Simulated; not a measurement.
# Energy profile

The step: C₂H₇Al ([CH3][AlH][CH3]) + NH₃ → C₂H₈AlN ([CH3][Al]([CH3])[NH2]) + H₂; bonds formed: H2–H5; dative contacts that become bonds: Al1–N6; bonds broken: Al1–H2, H5–N6 (atoms numbered as in the saddle structure below).

```
14
angstrom
Al 0.0969 0.0713 -0.0196
H 0.2835 1.7054 0.7820
C -0.1909 0.3817 -1.9262
C 1.4451 -1.1177 0.7439
H -0.5924 1.3054 1.0955
N -1.4830 0.2363 1.0425
H 0.7315 0.6898 -2.4286
H -0.9378 1.1588 -2.1152
H -0.5359 -0.5302 -2.4269
H 1.5106 -1.0304 1.8327
H 2.4418 -0.9114 0.3414
H 1.2205 -2.1656 0.5146
H -2.3849 0.4598 0.6460
H -1.6049 -0.2536 1.9176
```

Electronic energies by CCSD(T) at an estimated basis limit (MP2 extrapolated from triple and quadruple zeta, plus CCSD(T) − MP2 in triple zeta), on PBE0-D4/def2-TZVP structures; C2H10AlN, closed shell; no counterpoise correction. Program: an electronic-structure code. Basis: def2-TZVPP and def2-QZVPP. Cores are frozen in the correlated methods. Extrapolation: Hartree–Fock as exp(−7.88 √X), correlation as X^−2.97.

(1) Give the profile in kJ/mol, counted from the separated reactants. (An estimate is asked for; the value comes from the calculation.)

T1 diagnostic: at most 0.011.

Answers

(1) Computed:
```json
{"point": "separated: C2H7Al (linked as [CH3][AlH][CH3]; Al1, H2, C3, C4, H7, H8, H9, H10, H11, H12; singlet) + NH3 (H5, N6, H13, H14; singlet)", "kJ/mol": "0.0"}
{"point": "start structure", "kJ/mol": "-112.5"}
{"point": "saddle", "kJ/mol": "9.9"}
{"point": "end structure", "kJ/mol": "-85.8"}
{"point": "separated: C2H8AlN (linked as [CH3][Al]([CH3])[NH2]; Al1, C3, C4, N6, H7, H8, H9, H10, H11, H12, H13, H14; singlet) + H2 (H2, H5; singlet)", "kJ/mol": "-82.2"}
```

The step is the kind of exchange with an N–H group that builds nitride films in atomic layer and chemical vapour deposition.

For scale, one of the runs: CCSD(T)/def2-TZVPP, 275 basis functions, launched by `dft run in.yaml --threads 4 --pin off --events-out ev --progress --plain --max-ram 9574MiB`. Time: 2.8 min of wall clock on 4 CPU threads of an Arm Neoverse V1; the host was shared. Peak host memory: 7.4 GiB.
